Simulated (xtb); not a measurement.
xtb input (GFN2-xTB):

```bash
xtb mol.xyz --gfn 2 --ohess tight --chrg 0 --uhf 0
```
mol.xyz:
```
2

Sc    -0.51331250    -0.42753506    -0.64731669
F      0.52802325     0.48377174     0.65225438
```

Output:

```
           -------------------------------------------------
          |                Calculation Setup                |
           -------------------------------------------------

           -------------------------------------------------
          |                 G F N 2 - x T B                 |
           -------------------------------------------------

        Reference                      10.1021/acs.jctc.8b01176
      * Hamiltonian:
        H0-scaling (s, p, d)           1.850000    2.230000    2.230000
        zeta-weighting                 0.500000
      * Dispersion:
        s8                             2.700000
        a1                             0.520000
        a2                             5.000000
        s9                             5.000000
      * Repulsion:
        kExp                           1.500000    1.000000
        rExp                           1.000000
      * Coulomb:
        alpha                          2.000000
        third order                    shell-resolved
        anisotropic                    true
        a3                             3.000000
        a5                             4.000000
        cn-shift                       1.200000
        cn-exp                         4.000000
        max-rad                        5.000000

          ...................................................
          :                      SETUP                      :
          :.................................................:
          :  # basis functions                  14          :
          :  # atomic orbitals                  13          :
          :  # shells                            5          :
          :  # electrons                        10          :
          :  max. iterations                   250          :
          :  Hamiltonian                  GFN2-xTB          :
          :  restarted?                      false          :
          :  GBSA solvation                  false          :
          :  PC potential                    false          :
          :  electronic temp.          300.0000000     K    :
          :  accuracy                    1.0000000          :
          :  -> integral cutoff          0.2500000E+02      :
          :  -> integral neglect         0.1000000E-07      :
          :  -> SCF convergence          0.1000000E-05 Eh   :
          :  -> wf. convergence          0.1000000E-03 e    :
          :  Broyden damping             0.4000000          :
          :  net charge                          0          :
          :  unpaired electrons                  0          :
          ...................................................

 iter      E             dE          RMSdq      gap      omega  full diag
   1     -5.2254539 -0.522545E+01  0.290E+01    0.46       0.0  T
   2     -5.7557160 -0.530262E+00  0.166E+01    2.53       1.0  T
   3     -5.7765162 -0.208003E-01  0.142E+01    2.95       1.0  T
   4     -5.7084185  0.680978E-01  0.139E+01    1.27       1.0  T
   5     -5.7803840 -0.719655E-01  0.308E+00    3.55       1.0  T
   6     -5.7811785 -0.794504E-03  0.239E+00    3.57       1.0  T
[...]
largest (>0.10) Wiberg bond orders for each atom

 ---------------------------------------------------------------------------
     #   Z sym  total        # sym  WBO       # sym  WBO       # sym  WBO
 ---------------------------------------------------------------------------
     1  21 Sc   0.867 --     2 F    0.867
     2   9 F    0.867 --     1 Sc   0.867
 ---------------------------------------------------------------------------

Topologies differ in total number of bonds
Writing topology from bond orders to xtbtopo.mol

molecular dipole:
                 x           y           z       tot (Debye)
 q only:       -1.018      -0.891      -1.271
   full:       -0.126      -0.110      -0.157       0.583
molecular quadrupole (traceless):
                xx          xy          yy          xz          yz          zz
 q only:        0.025      -0.100      -0.075      -0.034      -0.108       0.050
  q+dip:        0.317      -2.559       0.986      -3.636      -3.191      -1.302
   full:        0.576      -4.665       1.809      -6.639      -5.819      -2.384
Molecule has the following symmetry elements: (Cinf) (sigma)
It seems to be the Cinfv point group

           -------------------------------------------------
          |                Geometry Summary                 |
           -------------------------------------------------

      molecular mass/u    :       63.9543114
   center of mass at/Å    :       -0.2104249      -0.1624661      -0.2693143
  moments of inertia/u·Å² :        0.8941747E-14   0.5111052E+02   0.5111052E+02
rotational constants/cm⁻¹ :        0.1885273E+16   0.3298271E+00   0.3298271E+00

           -------------------------------------------------
          |               Frequency Printout                |
           -------------------------------------------------
 vibrational frequencies (cm⁻¹)
eigval :        0.00     0.00     0.00     0.00     0.00   362.53
 reduced masses (amu)
   1: 26.71   2: 26.71   3: 37.24   4: 37.25   5: 37.25   6: 26.71
 IR intensities (km·mol⁻¹)
   1:  0.28   2:  0.28   3:  0.00   4:  0.00   5:  0.00   6:125.56
 Raman intensities (Ä⁴*amu⁻¹)
   1:  0.00   2:  0.00   3:  0.00   4:  0.00   5:  0.00   6:  0.00
 output can be read by thermo (or use thermo option).
 writing <g98.out> molden fake output.
 recommended (thermochemical) frequency scaling factor: 1.0
           -------------------------------------------------
          |             Thermodynamic Functions             |
           -------------------------------------------------

cin symmetry found (for desy threshold:  0.10E+00) used in thermo

          ...................................................
          :                      SETUP                      :
          :.................................................:
          :  # frequencies                           1      :
          :  # imaginary freq.                       0      :
          :  linear?                              true      :
          :  only rotor calc.                    false      :
          :  symmetry                              cin      :
          :  rotational number                       1      :
          :  scaling factor                  1.0000000      :
          :  rotor cutoff                   50.0000000 cm⁻¹ :
          :  imag. cutoff                  -20.0000000 cm⁻¹ :
          :.................................................:

    mode    ω/cm⁻¹     T·S(HO)/kcal·mol⁻¹    T·S(FR)/kcal·mol⁻¹   T·S(vib)
   ------------------------------------------------------------------------
   ------------------------------------------------------------------------

   temp. (K)  partition function   enthalpy   heat capacity  entropy
                                   cal/mol     cal/K/mol   cal/K/mol   J/K/mol
 298.15  VIB   1.21                  218.152      1.549      1.111
         ROT   628.                  592.502      1.987     14.791
         INT   761.                  810.654      3.537     15.903
         TR   0.495E+27             1481.254      4.968     38.368
         TOT                        2291.9078     8.5047    54.2707   227.0688

       T/K    H(0)-H(T)+PV         H(T)/Eh          T*S/Eh         G(T)/Eh
   ------------------------------------------------------------------------
    298.15    0.365239E-02    0.447830E-02    0.257858E-01   -0.213075E-01
   ------------------------------------------------------------------------

         :::::::::::::::::::::::::::::::::::::::::::::::::::::
         ::                  THERMODYNAMIC                  ::
         :::::::::::::::::::::::::::::::::::::::::::::::::::::
         :: total free energy          -5.799581912931 Eh   ::
         ::.................................................::
         :: total energy               -5.778274429902 Eh   ::
         :: zero point energy           0.000825911851 Eh   ::
         :: G(RRHO) w/o ZPVE           -0.022133394880 Eh   ::
         :: G(RRHO) contrib.           -0.021307483029 Eh   ::
         :::::::::::::::::::::::::::::::::::::::::::::::::::::

optimized geometry written to: xtbopt.xyz

           -------------------------------------------------
          | TOTAL ENERGY               -5.778274429902 Eh   |
Note: The following floating-point exceptions are signalling: IEEE_DENORMAL
normal termination of xtb
          | TOTAL ENTHALPY             -5.773796130543 Eh   |
          | TOTAL FREE ENERGY          -5.799581912931 Eh   |
          | GRADIENT NORM               0.000003091303 Eh/α |
          | HOMO-LUMO GAP               3.403234031104 eV   |
           -------------------------------------------------

------------------------------------------------------------------------
------------------------------------------------------------------------
 total:
 SCF:
 ANC optimizer:
 analytical hessian:
```
